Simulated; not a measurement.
Valence configurations of neutral hassium (all share [Rn]). Method: scalar-relativistic Kohn-Sham, PBEsol, spin-polarised, spherical densities, finite nucleus; open shells are filled with parallel spins first (spin-orbit coupling, left out, can overturn this in heavy ions); Fermi nuclear charge, rms radius 5.97 fm (estimated from 0.836 A^(1/3) + 0.57 fm); computed with a radial shooting solver on a logarithmic mesh with Libxc functionals. Energies are relative to 5f14 6d6 7s2; eigenvalues in eV for spin up.

5f14 6d6 7s2: E (eV) 0.000; moment (Bohr magnetons) 4; e(5f) -42.930; e(6d) -6.006; e(7s) -8.379
5f13 6d6 7s2 7p1: E (eV) 45.242; moment (Bohr magnetons) 6; e(5f) -52.927; e(6d) -9.897; e(7p) -2.548; e(7s) -10.790
5f12.5 6d6 7s2 7p1.5: E (eV) 70.882; moment (Bohr magnetons) 7; e(5f) -58.030; e(6d) -11.882; e(7p) -3.120; e(7s) -11.945
5f14 6d7 7s1: E (eV) 2.820; moment (Bohr magnetons) 4; e(5f) -41.544; e(6d) -5.168; e(7s) -8.015
5f13 6d7 7s2: E (eV) 40.845; moment (Bohr magnetons) 4; e(5f) -49.105; e(6d) -6.739; e(7s) -8.435
5f14 6d6 7s1 7p1: E (eV) 5.104; moment (Bohr magnetons) 6; e(5f) -44.872; e(6d) -7.921; e(7p) -2.451; e(7s) -10.114
5f14 6d6.5 7s1.5: E (eV) 1.401; moment (Bohr magnetons) 4; e(5f) -42.225; e(6d) -5.576; e(7s) -8.192
5f14 6d5 7s2 7p1: E (eV) 3.020; moment (Bohr magnetons) 6; e(5f) -46.532; e(6d) -8.952; e(7p) -2.566; e(7s) -10.590
5f14 6d6 7p2: E (eV) 12.950; moment (Bohr magnetons) 6; e(5f) -46.807; e(6d) -9.492; e(7p) -3.293
5f13 6d6.5 7s1.5 7p1: E (eV) 45.915; moment (Bohr magnetons) 6; e(5f) -52.022; e(6d) -9.324; e(7p) -2.496; e(7s) -10.538

NIST lists [Rn] 5f14 6d6 7s2 as the ground configuration; this level of theory agrees among the configurations tried. The energies are those of spherical high-spin densities, not of single terms.

Timing: 10 timed runs behind this needed 0.35 to 0.37 s of wall time each (median 0.36 s), on one thread (processor not recorded).
